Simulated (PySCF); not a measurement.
C₂H₃O (SMILES C[C-]=O), charge -1, singlet, geometry from GFN2-xTB (in this run its highest filled SCF level lies above zero, so its values depend strongly on the basis, on diffuse functions most of all); B3LYP/cc-pVDZ (PySCF).

Starting point, a job that works:

Input for PySCF:
```python
from pyscf import gto, scf, dft

mol = gto.M(
    atom='''
O     1.202222    0.357989    0.020415
C    -0.023925    0.670557   -0.012722
C    -0.969557   -0.665232   -0.009621
H    -0.422319   -1.620473    0.019993
H    -1.637080   -0.621627    0.859365
H    -1.597490   -0.653758   -0.908618
''',
    basis='cc-pvdz',
    charge=-1,
    spin=0,
    verbose=4,
)

mf = dft.RKS(mol)
mf.xc = 'b3lyp'
mf.kernel()
mf.analyze()
```

It converges to -153.17009 Eh.

Edit:
```diff
     atom='''
-O     1.202222    0.357989    0.020415
-C    -0.023925    0.670557   -0.012722
-C    -0.969557   -0.665232   -0.009621
-H    -0.422319   -1.620473    0.019993
-H    -1.637080   -0.621627    0.859365
-H    -1.597490   -0.653758   -0.908618
+0     1.20222232    0.35798886    0.02041500
+C    -0.02392463    0.67055660   -0.01272229
+C    -0.96955705   -0.66523219   -0.00962122
+H    -0.42231874   -1.62047315    0.01999328
+H    -1.63707983   -0.62162665    0.85936536
+H    -1.59748991   -0.65375760   -0.90861757
 ''',
```

Q: What does the program do after this edit?

A: The element symbol of atom 1 was typed as 0. The program stops before any SCF cycle: `pyscf.lib.exceptions.BasisNotFoundError: Basis set not found for X in cc-pvdz`.

Edit:
```diff
     atom='''
-O     1.202222    0.357989    0.020415
-C    -0.023925    0.670557   -0.012722
-C    -0.969557   -0.665232   -0.009621
-H    -0.422319   -1.620473    0.019993
-H    -1.637080   -0.621627    0.859365
-H    -1.597490   -0.653758   -0.908618
+O     1.20222232    0.35798886    0.02041500
+C    -0.02392463    0.67055660   -0.01272229
+C    -0.96955705   -0.66523219   -0.00962122
+H    -0.42231874   -1.62047315    0.01999328
+H    -1.06968547   -0.65869136    0.12072677
+H    -1.59748991   -0.65375760   -0.90861757
 ''',
```

Q: What does the program do after this edit?

A: Atom 5 was placed far too close to atom 3. The run ends without an error, but with the wrong result: -143.38940 Eh against -153.17009 Eh for the correct input (9.78 Eh). Signs: nuclear repulsion 77.94 Eh in place of 60.42 Eh.

Edit:
```diff
     atom='''
-O     1.202222    0.357989    0.020415
-C    -0.023925    0.670557   -0.012722
-C    -0.969557   -0.665232   -0.009621
-H    -0.422319   -1.620473    0.019993
-H    -1.637080   -0.621627    0.859365
-H    -1.597490   -0.653758   -0.908618
+O     1.20222232    0.35798886    0.02041500
+C    -0.02392463    0.67055660   -0.01272229
+C    -0.96955705   -0.66523219   -0.00962122
+H    -0.42231874   -1.62047315    0.01999328
+H    -1.59748991   -0.65375760   -0.90861757
 ''',
```

Q: Predict the outcome of the edited job.

A: The line of atom 5 (H) was lost. The program stops before any SCF cycle: `RuntimeError: Electron number 23 and spin 0 are not consistent`.

Edit:
```diff
     charge=-1,
-    spin=0,
+    spin=1,
 )
```

Q: What happens when this is run?

A: spin was given the multiplicity 2S+1, but PySCF reads 2S. The program stops before any SCF cycle: `RuntimeError: Electron number 24 and spin 1 are not consistent`.
